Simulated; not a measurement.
Saddle point of CH11NOSi, singlet (CH₆Si ([CH3][SiH3]) + H₂O + NH₃ → CH₆OSi ([CH3][SiH2][OH]) + NH₃ + H₂; bonds formed: Si1–O7, H2–H8, H6–N9; bonds broken: Si1–H2, H6–O7, H8–N9), PBE0-D4/def2-TZVP structure:

```
15
angstrom
Si 0.1616 0.0335 -1.0787
H 0.4600 -0.9410 0.2070
H 0.0147 -1.1766 -1.9584
H -0.4100 1.0527 -2.0999
C 1.9096 0.7441 -0.9910
H -1.4587 -0.0819 1.1233
O -1.1869 0.5929 -0.0217
H -0.3610 -1.2012 1.4288
N -1.2362 -0.8731 1.9273
H 1.9266 1.5541 -0.2533
H 2.6398 -0.0046 -0.6746
H 2.2095 1.1723 -1.9509
H -1.7224 1.2361 -0.4958
H -1.9245 -1.6130 1.9961
H -1.0221 -0.4942 2.8418
```

Energies are electronic, without zero-point energy. Barriers and step energies count from the start structure reached by relaxing down the imaginary mode; all methods use the PBE0-D4 structures, on which another method's saddle can fall below an end. Basis: def2-TZVPP, with def2-QZVPP for the basis limit; cores frozen in the correlated methods. B3LYP uses VWN-RPA correlation. Extrapolation: Hartree–Fock as exp(−7.88 √X), correlation as X^−2.97.

```json
{"method": "SPW92", "barrier (kJ/mol)": "?", "step energy (kJ/mol)": "-30.5"}
{"method": "PBE-D4", "barrier (kJ/mol)": "100.7", "step energy (kJ/mol)": "-37.5"}
{"method": "BLYP-D4", "barrier (kJ/mol)": "119.5", "step energy (kJ/mol)": "-46.8"}
{"method": "r2SCAN-D4", "barrier (kJ/mol)": "105.6", "step energy (kJ/mol)": "-48.2"}
{"method": "B97M-V", "barrier (kJ/mol)": "113.2", "step energy (kJ/mol)": "-46.8"}
{"method": "PBE0-D4", "barrier (kJ/mol)": "111.6", "step energy (kJ/mol)": "-38.9"}
{"method": "B3LYP-D4", "barrier (kJ/mol)": "125.9", "step energy (kJ/mol)": "-46.7"}
{"method": "r2SCAN0-D4", "barrier (kJ/mol)": "?", "step energy (kJ/mol)": "-46.9"}
{"method": "BHLYP-D4", "barrier (kJ/mol)": "138.2", "step energy (kJ/mol)": "-48.7"}
{"method": "CAM-B3LYP-D4", "barrier (kJ/mol)": "124.6", "step energy (kJ/mol)": "-46.8"}
{"method": "wB97X-V", "barrier (kJ/mol)": "?", "step energy (kJ/mol)": "-45.7"}
{"method": "wB97M-V", "barrier (kJ/mol)": "125.3", "step energy (kJ/mol)": "-46.9"}
{"method": "B2PLYP", "barrier (kJ/mol)": "131.3", "step energy (kJ/mol)": "-47.4"}
{"method": "PBE-QIDH", "barrier (kJ/mol)": "120.1", "step energy (kJ/mol)": "-44.0"}
{"method": "RPA on PBE", "barrier (kJ/mol)": "139.9", "step energy (kJ/mol)": "-46.1"}
{"method": "HF", "barrier (kJ/mol)": "190.7", "step energy (kJ/mol)": "-50.6"}
{"method": "MP2", "barrier (kJ/mol)": "126.2", "step energy (kJ/mol)": "-51.9"}
{"method": "CCSD", "barrier (kJ/mol)": "142.4", "step energy (kJ/mol)": "-45.7"}
{"method": "CCSD(T)", "barrier (kJ/mol)": "133.0", "step energy (kJ/mol)": "-46.1"}
```

Problem. Fill in the withheld barriers. (To be estimated.)

Solution. By the calculation: wB97X-V 128.5; r2SCAN0-D4 113.9; SPW92 50.0 kJ/mol. Each is the energy of the saddle less that of the start structure, by the same method.

For comparison, the barrier by CCSD(T) at an estimated basis limit (MP2 extrapolated from triple and quadruple zeta, plus CCSD(T) − MP2 in triple zeta) is 131.6 kJ/mol.

T1 diagnostic: at most 0.011.

Labels in which every atom is bracketed show which atoms are joined, not bond orders.

For scale, one of the runs: CCSD(T)/def2-TZVPP, 289 basis functions, launched by `dft run in.yaml --threads 8 --pin off --events-out ev --progress --plain --max-ram 19148MiB`. Hardware: 8 CPU threads of an Arm Neoverse V1, shared host. Wall time 2.4 min; peak host memory 9.1 GiB.
